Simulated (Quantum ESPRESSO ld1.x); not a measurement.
Ac IV, configuration [Rn]. Method: non-relativistic Kohn-Sham, PBE, spin-unpolarised, spherical densities, point nucleus; relativity is left out, which matters for an element this heavy; computed with ld1.x of Quantum ESPRESSO 7.5.

Normalised radial functions P(r) = r R(r), r in bohr:

r,4p,4d,6p
0.0007581,0.0020,0.0000,0.0004
0.001177,0.0048,0.0000,0.0009
0.001842,0.0113,0.0001,0.0022
0.002861,0.0260,0.0005,0.0051
0.004478,0.0593,0.0017,0.0116
0.006953,0.1277,0.0058,0.0250
0.01088,0.2609,0.0198,0.0511
0.0169,0.4728,0.0621,0.0925
0.02624,0.7135,0.1774,0.1390
0.04106,0.7470,0.4432,0.1435
0.06376,0.1834,0.8567,0.0294
0.0998,-0.8658,1.0874,-0.1731
0.155,-0.9048,0.3871,-0.1485
0.2425,0.9030,-1.1960,0.2199
0.3766,1.8964,-1.8045,0.1767
0.5847,0.8911,-0.9061,-0.3895
0.9152,0.1099,-0.1466,-0.1565
1.421,0.0026,-0.0058,0.6934
2.224,0.0000,0.0000,0.7411
3.453,0.0000,0.0000,0.2368
5.405,0.0000,0.0000,0.0192

4p: eigenvalue -886.46 eV, 2 radial nodes at r = 0.0693, 0.200 bohr, <r> = 0.382 bohr, 90 % of the charge inside 0.551 bohr. 4d: eigenvalue -662.99 eV, 1 radial node at r = 0.174 bohr, <r> = 0.381 bohr, 90 % of the charge inside 0.562 bohr. 6p: eigenvalue -40.543 eV, 4 radial nodes at r = 0.0682, 0.189, 0.433, 0.992 bohr, <r> = 1.98 bohr, 90 % of the charge inside 2.82 bohr.

The run behind this took 0.62 s on one thread (processor not recorded).
